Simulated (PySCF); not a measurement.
Species: fac-W(CS)3(CO)3, C₆O₃S₃W (singlet state).
Bonds: W1–C2, W1–C4, W1–C6, W1–C8, W1–C10, W1–C12, C2–S3, C4–O5, C6–S7, C8–O9, C10–S11, C12–O13.

The calculation used PBE0-D3(BJ)/def2-SVP geometry optimisation, gas phase, def2 core potentials past Kr in PySCF.

Q: How far are the bound atoms from W1?

A: 6 atoms: C10 2.025 Å, C6 2.026 Å, C2 2.026 Å, C4 2.114 Å, C8 2.114 Å, C12 2.114 Å. The nearest atom not counted as bound is O5, at 3.25 Å (others tie with it).

Q: List the angles at W1.

A: 
| angle | degrees | distance of the outer atoms (Å) |
| --- | --- | --- |
| C2–W1–C4 | 178.3 | 4.14 |
| C6–W1–C8 | 178.2 | 4.14 |
| C10–W1–C12 | 178.2 | 4.14 |
| C8–W1–C12 | 91.5 | 3.03 |
| C4–W1–C12 | 91.5 | 3.03 |
| C4–W1–C8 | 91.3 | 3.02 |
| C4–W1–C6 | 89.9 | 2.93 |
| C2–W1–C12 | 89.8 | 2.92 |
| C4–W1–C10 | 89.8 | 2.92 |
| C8–W1–C10 | 89.8 | 2.92 |
| C2–W1–C8 | 89.8 | 2.92 |
| C6–W1–C12 | 89.8 | 2.92 |
| C2–W1–C6 | 88.9 | 2.84 |
| C6–W1–C10 | 88.9 | 2.84 |
| C2–W1–C10 | 88.9 | 2.84 |

Q: What is the shape at W1?

A: Octahedral: the three widest angles are 178.3°, 178.2° and 178.2°, the others run from 88.9° to 91.5°. The W–C distances aren't all alike: 2.025 to 2.114 Å.

Q: What are the other bond lengths?

A: C2–S3, C6–S7, C10–S11 1.547 Å; C4–O5, C8–O9, C12–O13 1.140 Å.

Q: Give some angles away from the centre.

A: W1–C2–S3 178.4°, W1–C4–O5 178.3°.

Point group: C3v (tolerance 0.08 Å). Charge 0, singlet. No frequency check.

Time and hardware: the PBE0-D3(BJ)/def2-SVP geometry optimisation behind this (13 atoms in its input) took 3.9 min of wall time on one thread of Intel Xeon 6975P-C, with a peak memory of 1.3 GiB. The host was shared with other jobs, which can slow a run.
